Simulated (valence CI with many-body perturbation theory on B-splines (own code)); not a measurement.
## Level structure of Ts¹²⁺

Level of theory: configuration interaction combined with many-body perturbation theory (CI+MBPT): five valence electrons over a frozen Dirac-Fock core [Rn] 5f14, a basis of 7 s, 7 p, 8 d, 6 f, 4 g, 1 h functions for each j, with the one-electron correlation potential Σ1, the two-electron term Σ2, the three-electron term Σ3, Breit, model QED; selected CI, second order for the rest, scaled by the run's own slope (own B-spline code, finite nucleus).

No measured spectrum was set against this ion. As an estimate, terms of the open shell hold to 2 to 4 % of their energy, and close levels can change places. Among the levels kept, up to 460 cm⁻¹ of a level comes from second order outside the variational space, and about a tenth of that is noise between levels of different J, which matters for small intervals. Only levels of the ground parity were solved; by the run's estimate the other parity begins above the list, which can be wrong where configurations are misplaced. The start configuration was taken from a lighter ion of the sequence.

Levels 1 to 32 of 32, with energies above the lowest level, (6d3/2^4 6d5/2) J=5/2. "Leading %" is the weight of the configuration and term that name the level; weights of strongly mixed levels are sums over their largest components and can fall short, so below about 35 % the name and the second component can differ from the true leading terms, or belong to a minority configuration. In the jj column 3d3/2^4 stands for four electrons in 3d with j = 3/2. Lifetimes count E1, E2, E3, M1 and M2 decay at the calculated energies, and are blank where another channel may lead or the interval is too uncertain; long ones can be off by a factor of two.

| No. | Configuration | Term | J | E (eV) | Leading % | Second component | Lifetime | Leading jj |
| --- | --- | --- | --- | --- | --- | --- | --- | --- |
| 1 | 6d5 | 4P | 5/2 | 0.000 | 26 | 23 % 6d5 2D |  | 6d3/2^4 6d5/2 (94 %) |
| 2 | 6d5 | 6S | 5/2 | 5.978 | 37 | 22 % 6d5 2F | 250 μs | 6d3/2^3 6d5/2^2 (90 %) |
| 3 | 6d5 | 4G | 7/2 | 7.707 | 33 | 23 % 6d5 4D | 459 μs | 6d3/2^3 6d5/2^2 (98 %) |
| 4 | 6d5 | 4D | 3/2 | 7.878 | 41 | 28 % 6d5 4P | 203 μs | 6d3/2^3 6d5/2^2 (97 %) |
| 5 | 6d5 | 2H | 11/2 | 8.203 | 42 | 34 % 6d5 4G |  | 6d3/2^3 6d5/2^2 (98 %) |
| 6 | 6d5 | 2G | 9/2 | 8.695 | 30 | 30 % 6d5 4G | 67.3 ms | 6d3/2^3 6d5/2^2 (96 %) |
| 7 | 6d5 | 2D | 5/2 | 8.979 | 31 | 29 % 6d5 4D | 3.92 ms | 6d3/2^3 6d5/2^2 (92 %) |
| 8 | 6d5 | 4P | 1/2 | 9.281 | 41 | 29 % 6d5 2S | 26.4 ms | 6d3/2^3 6d5/2^2 (89 %) |
| 9 | 6d5 | 2F | 7/2 | 9.763 | 39 | 33 % 6d5 2G | 10.6 ms | 6d3/2^3 6d5/2^2 (96 %) |
| 10 | 6d5 | 2D | 3/2 | 11.781 | 58 | 22 % 6d5 4F | 1.36 ms | 6d3/2^3 6d5/2^2 (86 %) |
| 11 | 6d5 | 6S | 5/2 | 13.653 | 32 | 28 % 6d5 2D | 105 μs | 6d3/2^2 6d5/2^3 (89 %) |
| 12 | 6d5 | 4D | 7/2 | 14.801 | 52 | 40 % 6d5 4G | 196 μs | 6d3/2^2 6d5/2^3 (98 %) |
| 13 | 6d5 | 2I | 11/2 | 15.184 | 50 | 48 % 6d5 4G | 285 μs | 6d3/2^2 6d5/2^3 (98 %) |
| 14 | 6d5 | 4G | 9/2 | 15.299 | 60 | 36 % 6d5 2G | 291 μs | 6d3/2^2 6d5/2^3 (95 %) |
| 15 | 6d5 | 4D | 1/2 | 15.519 | 75 | 16 % 6d5 2S | 160 μs | 6d3/2^2 6d5/2^3 (95 %) |
| 16 | 6d5 | 4P | 3/2 | 15.985 | 51 | 34 % 6d5 4F | 104 μs | 6d3/2^2 6d5/2^3 (96 %) |
| 17 | 6d5 | 2F | 5/2 | 16.066 | 42 | 29 % 6d5 4D | 197 μs | 6d3/2^2 6d5/2^3 (95 %) |
| 18 | 6d5 | 2I | 13/2 | 16.111 | 99 |  | 1.33 ms | 6d3/2^2 6d5/2^3 (99 %) |
| 19 | 6d5 | 2H | 9/2 | 17.149 | 51 | 47 % 6d5 4F | 149 μs | 6d3/2^2 6d5/2^3 (99 %) |
| 20 | 6d5 | 2G | 7/2 | 17.193 | 58 | 36 % 6d5 2F | 536 μs | 6d3/2^2 6d5/2^3 (97 %) |
| 21 | 6d5 | 4F | 5/2 | 17.403 | 64 | 24 % 6d5 2D | 151 μs | 6d3/2^2 6d5/2^3 (97 %) |
| 22 | 6d5 | 2D | 3/2 | 17.598 | 85 | 9 % 6d5 4D | 344 μs | 6d3/2^2 6d5/2^3 (86 %) |
| 23 | 6d5 | 4P | 1/2 | 18.226 | 43 | 36 % 6d5 2P | 182 μs | 6d3/2^2 6d5/2^3 (83 %) |
| 24 | 6d5 | 2G | 7/2 | 18.424 | 46 | 32 % 6d5 2F | 273 μs | 6d3/2^2 6d5/2^3 (94 %) |
| 25 | 6d5 | 2G | 9/2 | 19.607 | 77 | 12 % 6d5 2H | 458 μs | 6d3/2^2 6d5/2^3 (95 %) |
| 26 | 6d4.7s | 4P | 1/2 | 20.399 | 45 | 26 % 6d4.7s 6D | 51.8 μs | 6d3/2^4 7s (91 %) |
| 27 | 6d5 | 2P | 3/2 | 21.278 | 72 | 24 % 6d5 2D | 372 μs | 6d3/2^2 6d5/2^3 (94 %) |
| 28 | 6d5 | 2D | 5/2 | 21.754 | 68 | 13 % 6d5 4D | 177 μs | 6d3/2^2 6d5/2^3 (80 %) |
| 29 | 6d5 | 2F | 5/2 | 22.832 | 31 | 30 % 6d5 4P | 65.5 μs | 6d3/2 6d5/2^4 (86 %) |
| 30 | 6d5 | 2F | 7/2 | 23.946 | 30 | 27 % 6d5 4F | 91.0 μs | 6d3/2 6d5/2^4 (97 %) |
| 31 | 6d5 | 4D | 3/2 | 24.174 | 30 | 29 % 6d5 2D | 74.8 μs | 6d3/2 6d5/2^4 (95 %) |
| 32 | 6d5 | 2H | 11/2 | 24.491 | 56 | 26 % 6d5 2I | 112 μs | 6d3/2 6d5/2^4 (98 %) |

The ionisation energy to 6d4 3P_0 of the next ion comes out as 201.61 eV. All 32 levels together are meant to be complete up to 25.132 eV.

Cost: the run behind this took 5.1 min of wall time on one thread of Arm Neoverse V1. The host was shared with other jobs.
